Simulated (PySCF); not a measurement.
## How methods differ on the ionisation energy of Ac²⁺

Ac²⁺ [Rn] 7s1 (2S) → Ac³⁺ [Rn] (1S), as a difference of total energies. Computed with PySCF 2.14 in cc-pVDZ-X2C (9s8p6d4f1g, 100 functions), with scalar relativity by spin-free X2C-1e. Correlated levels: valence and next inner shell: [Kr] 4d10 4f14 frozen. The calculations carry no spin-orbit coupling.

```json
{"method": "UHF", "ionisation energy (eV)": "16.574", "difference from reference (eV)": "-0.862"}
{"method": "MP2 (valence and next inner shell)", "ionisation energy (eV)": "17.361", "difference from reference (eV)": "-0.075"}
{"method": "SCS-MP2 (valence and next inner shell)", "ionisation energy (eV)": "17.212", "difference from reference (eV)": "-0.224"}
{"method": "CCSD (valence and next inner shell)", "ionisation energy (eV)": "17.218", "difference from reference (eV)": "-0.218"}
{"method": "CCSD(T) (valence and next inner shell)", "ionisation energy (eV)": "17.261", "difference from reference (eV)": "-0.175"}
```

Reference: 17.436 ± 0.006 eV (semi-empirical (NIST evaluation); NIST Atomic Spectra Database, ionization energies).

Errors of the correlated levels include the incompleteness of this basis and the frozen core.
